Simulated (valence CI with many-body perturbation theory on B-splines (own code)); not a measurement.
Forbidden lines of Fm²⁷⁺

Computed by relativistic CI+MBPT: five valence electrons over a frozen Dirac-Fock core [Xe] 4f14, radial functions for each j: 7 s, 7 p, 8 d, 6 f, 4 g, 1 h, with the one-electron correlation potential Σ1, the two-electron term Σ2, the three-electron term Σ3, Breit, model QED; selected CI, second order for the rest, scaled by the run's own slope (own B-spline code, finite nucleus).

The last digits are not significant, and no measured levels were compared; by estimate large intervals hold to a few tenths of a per cent, small ones and those within an open d or f shell to about a per cent. Among the levels kept, up to 440 cm⁻¹ of a level comes from second order outside the variational space, and about a tenth of that is noise between levels of different J, which matters for small intervals. Excitations out of the core, of the other parity, are not computed and may begin above about 97.5 eV (a cautious bound); beyond it only levels of the ground parity were kept, without lifetimes.

Lines 51 to 100 of 120 in falling wavelength, among levels below 786530 cm⁻¹, chosen from the decays that carry over 1 % of a level's rate. Wavelengths and rates use the calculated energies. Electric multipoles are in the length gauge, E1 and E2 with the static RPA response of the core. S is in atomic units (e²a₀⁴ for E2 and M2, e²a₀⁶ for E3), for M1 in squared Bohr magnetons. Weak lines are less certain than strong ones. Lines between different terms over intervals too small for the method are left out, as are lines whose strength nearly cancels.

Levels are named by their leading jj configuration (3d3/2^4 stands for four electrons in 3d with j = 3/2), which in mixed levels can hold well under half, so a name can repeat and another be missing. Letters in brackets count levels of one name in rising energy.

```csv
λ vac (nm),Upper,Lower,Type,A (s⁻¹),S (a.u.)
68.08,(5d3/2 5d5/2^4) J=7/2 [a],(5d3/2^2 5d5/2^3) J=5/2 [b],M1,2.17e+04,2.03e+00
67.64,(5d3/2 5d5/2^4) J=9/2,(5d3/2^2 5d5/2^3) J=7/2 [b],M1,1.27e+04,1.46e+00
67.57,(5d3/2 5d5/2^4) J=5/2 [a],(5d3/2^2 5d5/2^3) J=7/2 [a],M1,3.08e+04,2.12e+00
67.55,(5d3/2^2 5d5/2^3) J=13/2,(5d3/2^3 5d5/2^2) J=11/2,M1,9.60e+03,1.54e+00
67.50,(5d3/2^3 5d5/2^2) J=3/2 [a],(5d3/2^4 5d5/2) J=5/2,M1,6.36e+04,2.90e+00
66.75,(5d3/2^2 5d5/2^3) J=3/2 [b],(5d3/2^3 5d5/2^2) J=1/2,M1,5.05e+03,2.23e-01
66.16,(5d3/2 5d5/2^4) J=9/2,(5d3/2^2 5d5/2^3) J=9/2 [b],M1,3.83e+04,4.11e+00
65.89,(5d3/2 5d5/2^4) J=3/2 [a],(5d3/2^2 5d5/2^3) J=5/2 [b],M1,1.91e+04,8.12e-01
65.68,(5d3/2^2 5d5/2^3) J=3/2 [a],(5d3/2^3 5d5/2^2) J=3/2 [a],M1,5.74e+04,2.41e+00
65.48,(5d3/2^2 5d5/2^3) J=7/2 [b],(5d3/2^3 5d5/2^2) J=5/2 [b],M1,1.24e+03,1.03e-01
65.40,(5d3/2 5d5/2^4) J=5/2 [b],(5d3/2^2 5d5/2^3) J=3/2 [b],M1,2.37e+04,1.48e+00
65.23,(5d3/2 5d5/2^4) J=3/2 [a],(5d3/2^2 5d5/2^3) J=3/2 [a],M1,6.67e+04,2.74e+00
65.03,(5d3/2^2 5d5/2^3) J=5/2 [b],(5d3/2^3 5d5/2^2) J=3/2 [a],M1,9.66e+03,5.91e-01
64.50,(5d3/2^2 5d5/2^3) J=5/2 [c],(5d3/2^3 5d5/2^2) J=5/2 [b],M1,2.07e+03,1.23e-01
64.17,(5d3/2^2 5d5/2^3) J=9/2 [b],(5d3/2^3 5d5/2^2) J=9/2,M1,4.61e+04,4.51e+00
64.11,(5d3/2 5d5/2^4) J=11/2,(5d3/2^2 5d5/2^3) J=13/2,M1,1.47e+04,1.72e+00
63.96,(5d3/2^2 5d5/2^3) J=3/2 [b],(5d3/2^3 5d5/2^2) J=5/2 [b],M1,1.61e+04,6.25e-01
63.79,(5d3/2^2 5d5/2^3) J=5/2 [b],(5d3/2^3 5d5/2^2) J=7/2 [a],M1,2.19e+04,1.26e+00
62.99,(5d3/2 5d5/2^4) J=3/2 [a],(5d3/2^2 5d5/2^3) J=1/2 [a],M1,4.97e+04,1.84e+00
62.83,(5d3/2^2 5d5/2^3) J=7/2 [b],(5d3/2^3 5d5/2^2) J=9/2,M1,1.34e+04,9.86e-01
62.58,(5d3/2^3 5d5/2^2) J=9/2,(5d3/2^4 5d5/2) J=5/2,E2,5.48e+01,4.70e-02
62.52,(5d3/2 5d5/2^4) J=7/2 [a],(5d3/2^2 5d5/2^3) J=9/2 [a],M1,4.44e+04,3.22e+00
62.01,(5d3/2^2 5d5/2^3) J=7/2 [c],(5d3/2^3 5d5/2^2) J=7/2 [b],M1,1.75e+04,1.24e+00
61.95,(5d3/2^2 5d5/2^3) J=1/2 [b],(5d3/2^3 5d5/2^2) J=1/2,M1,2.81e+04,4.96e-01
61.90,(5d3/2^2 5d5/2^3) J=7/2 [a],(5d3/2^3 5d5/2^2) J=5/2 [a],M1,1.70e+04,1.20e+00
60.85,(5d3/2^2 5d5/2^3) J=9/2 [b],(5d3/2^3 5d5/2^2) J=11/2,M1,1.50e+04,1.25e+00
60.28,(5d3/2 5d5/2^4) J=5/2 [a],(5d3/2^2 5d5/2^3) J=5/2 [a],M1,1.49e+05,7.27e+00
60.16,(5d3/2^3 5d5/2^2) J=5/2 [b],(5d3/2^4 5d5/2) J=5/2,M1,9.70e+02,4.70e-02
60.16,(5d3/2^3 5d5/2^2) J=5/2 [b],(5d3/2^4 5d5/2) J=5/2,E2,2.73e+02,1.15e-01
60.08,(5d3/2 5d5/2^4) J=11/2,(5d3/2^2 5d5/2^3) J=9/2 [a],M1,1.94e+04,1.87e+00
59.98,(5d3/2 5d5/2^4) J=7/2 [a],(5d3/2^2 5d5/2^3) J=7/2 [a],M1,3.86e+04,2.47e+00
59.14,(5d3/2 5d5/2^4) J=11/2,(5d3/2^2 5d5/2^3) J=11/2,M1,6.23e+04,5.73e+00
58.68,(5d3/2^2 5d5/2^3) J=7/2 [c],(5d3/2^3 5d5/2^2) J=5/2 [b],M1,8.25e+03,4.94e-01
58.66,(5d3/2^2 5d5/2^3) J=9/2 [b],(5d3/2^3 5d5/2^2) J=7/2 [a],M1,1.33e+04,9.92e-01
58.56,(5d3/2^2 5d5/2^3) J=3/2 [c],(5d3/2^3 5d5/2^2) J=3/2 [b],M1,1.10e+04,3.27e-01
57.89,(5d3/2^3 5d5/2^2) J=1/2,(5d3/2^4 5d5/2) J=5/2,E2,1.56e+02,1.81e-02
57.77,(5d3/2^2 5d5/2^3) J=5/2 [c],(5d3/2^3 5d5/2^2) J=3/2 [a],M1,1.29e+04,5.53e-01
57.62,(5d3/2 5d5/2^4) J=5/2 [b],(5d3/2^2 5d5/2^3) J=5/2 [b],M1,3.09e+04,1.32e+00
57.54,(5d3/2^2 5d5/2^3) J=7/2 [b],(5d3/2^3 5d5/2^2) J=7/2 [a],M1,8.77e+02,4.96e-02
57.33,(5d3/2^2 5d5/2^3) J=3/2 [b],(5d3/2^3 5d5/2^2) J=3/2 [a],M1,1.02e+04,2.85e-01
57.12,(5d3/2 5d5/2^4) J=5/2 [b],(5d3/2^2 5d5/2^3) J=3/2 [a],M1,8.72e+03,3.61e-01
57.02,(5d3/2^3 5d5/2^2) J=7/2 [b],(5d3/2^4 5d5/2) J=5/2,M1,1.22e+03,6.70e-02
56.79,(5d3/2^2 5d5/2^3) J=5/2 [c],(5d3/2^3 5d5/2^2) J=7/2 [a],M1,2.98e+04,1.21e+00
56.55,(5d3/2^2 5d5/2^3) J=7/2 [c],(5d3/2^3 5d5/2^2) J=9/2,M1,1.74e+04,9.34e-01
56.20,(5d3/2 5d5/2^4) J=9/2,(5d3/2^2 5d5/2^3) J=9/2 [a],M1,1.45e+03,9.52e-02
56.15,(5d3/2^2 5d5/2^3) J=9/2 [c],(5d3/2^3 5d5/2^2) J=7/2 [b],M1,1.83e+04,1.20e+00
55.64,(5d3/2^2 5d5/2^3) J=5/2 [d],(5d3/2^3 5d5/2^2) J=3/2 [b],M1,1.76e+04,6.74e-01
55.60,(5d3/2^2 5d5/2^3) J=3/2 [a],(5d3/2^3 5d5/2^2) J=5/2 [a],M1,3.59e+04,9.16e-01
55.39,(5d3/2 5d5/2^4) J=9/2,(5d3/2^2 5d5/2^3) J=11/2,M1,1.33e+04,8.37e-01
54.16,(5d3/2 5d5/2^4) J=7/2 [a],(5d3/2^2 5d5/2^3) J=5/2 [a],M1,5.75e+03,2.71e-01
```

Time and hardware: the calculation behind this needed 17 min of wall time on one thread of Intel Xeon at 2.3 GHz. The host was shared with other jobs.
